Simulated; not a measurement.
Species: Cm LXIII. Configuration: [Ar] 3d10 4s2 4p4 (the NIST ground configuration). All-electron calculation, non-relativistic Kohn-Sham, TPSS, spin-polarised, spherical densities, point nucleus; open shells are filled with parallel spins first (spin-orbit coupling, left out, can overturn this in heavy ions); meta-GGA in the generalised Kohn-Sham scheme; relativity is left out, which matters for an element this heavy. Program: a radial shooting solver on a logarithmic mesh with Libxc functionals.

Unscreened Slater integrals over Kohn-Sham orbitals (eV). They are taken over the spin-up orbitals. Empty in this configuration: 4d.

| integral | value |
|---|---|
| F0(4p,4p) | 81.169 |
| F2(4p,4p) | 42.215 |
| F0(4p,4s) | 80.371 |
| G1(4p,4s) | 53.624 |
| F0(4p,3d) | 102.90 |
| F2(4p,3d) | 29.871 |
| G1(4p,3d) | 9.5971 |
| G3(4p,3d) | 9.7500 |
| F0(4p,4d) | 82.997 |
| F2(4p,4d) | 42.191 |
| G1(4p,4d) | 50.101 |
| G3(4p,4d) | 32.749 |
| F0(4s,4s) | 79.669 |
| F0(4s,3d) | 100.80 |
| G2(4s,3d) | 8.9927 |
| F0(4s,4d) | 82.121 |
| G2(4s,4d) | 37.731 |
| F0(3d,3d) | 188.68 |
| F2(3d,3d) | 97.688 |
| F4(3d,3d) | 63.224 |
| F0(3d,4d) | 108.32 |
| F2(3d,4d) | 33.777 |
| F4(3d,4d) | 17.273 |
| G0(3d,4d) | 10.392 |
| G2(3d,4d) | 13.631 |
| G4(3d,4d) | 10.892 |
| F0(4d,4d) | 85.382 |
| F2(4d,4d) | 43.507 |
| F4(4d,4d) | 29.770 |

Derived for the open shells (J is the average intra-shell exchange parameter used in DFT+U). 4p: J = F2/5 = 8.443 eV.

Time and hardware: the calculation behind this took 0.13 s on one thread (processor not recorded).
